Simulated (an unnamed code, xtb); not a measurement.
C6H8P2: which of two isomers lies lower

We compare X, `CC1=CP=CP=C1C`, a singlet, with Y, `CC1=CP=CC(C)=P1`, a singlet. Both are isolated molecules in the gas phase, relaxed with r2SCAN-D4/def2-SVP.

Energies in hartree; the thermal terms are from GFN2-xTB frequencies at re-optimised GFN2-xTB minima (ideal gas, soft modes damped towards free rotors, one conformer each, 298.15 K, 1 atm) and include the zero-point energy:

|  | X | Y |
| --- | --- | --- |
| E, CCSD(T)/def2-SVP | −914.082504 | −914.079499 |
| E, MP2/def2-SVP | −913.970641 | −913.966570 |
| E, MP2/def2-TZVPP | −914.694823 | −914.689532 |
| zero-point energy | 0.120996 | 0.120147 |
| H(298 K) − E | 0.130669 | 0.130370 |
| G(298 K) − E | 0.087385 | 0.085943 |

Problem. Correct the CCSD(T) difference for the basis set by the MP2 change, then work out ΔE, ΔE₀, ΔH and ΔG for X → Y in kJ/mol (1 Eh = 2625.50 kJ/mol) and the equilibrium ratio [Y]/[X].

Solution. 1. Differences Y − X: CCSD(T) +0.003005, MP2 in the small set +0.004071, MP2 in the large set +0.005291 Eh.
2. ΔE = +0.003005 + (+0.005291 − (+0.004071)) = +0.004225 Eh = +11.09 kJ/mol.
3. ΔE₀ = ΔE + ΔZPE = +0.004225 + (−0.000849) Eh = +8.86 kJ/mol.
4. ΔH = ΔE + (−0.000299) Eh = +10.31 kJ/mol.
5. ΔG = ΔE + (−0.001442) Eh = +7.31 kJ/mol, so ΔS = (ΔH − ΔG)/T = +10.1 J/(mol K).
6. kT = 0.9442 mEh, so K = [Y]/[X] = exp(−ΔG/kT) = exp(−2.95) ≈ 0.052.

Structure X is favoured at this temperature. An error of 4 kJ/mol in ΔG would change K by a factor of 5. GFN2-xTB found them nearly level. HF/STO-3G gave ΔE the other sign. Mirror images and further conformers aren't counted.

As drawn, both hold the same kinds of bond in the same numbers.

Other levels gave ΔE = −1.6 (GFN2-xTB); −9.6 (HF/STO-3G, GFN2-xTB geometries); +10.1 (r2SCAN-D4/def2-SVP//GFN2-xTB); +9.3 (r2SCAN-D4/def2-SVP); +4.2 (HF/def2-SVP); +10.7 (MP2/def2-SVP); +7.9 (CCSD(T)/def2-SVP) kJ/mol. The correlated steps freeze 16 core orbitals. Programs: unnamed code, xtb 6.7.1.

Wall-clock times with 16 atoms in the input: unnamed code (10 runs), 0.24 to 45 s each. They ran on 4 threads of Arm Neoverse V2. The hosts were shared with other jobs. The unnamed code was a development build.
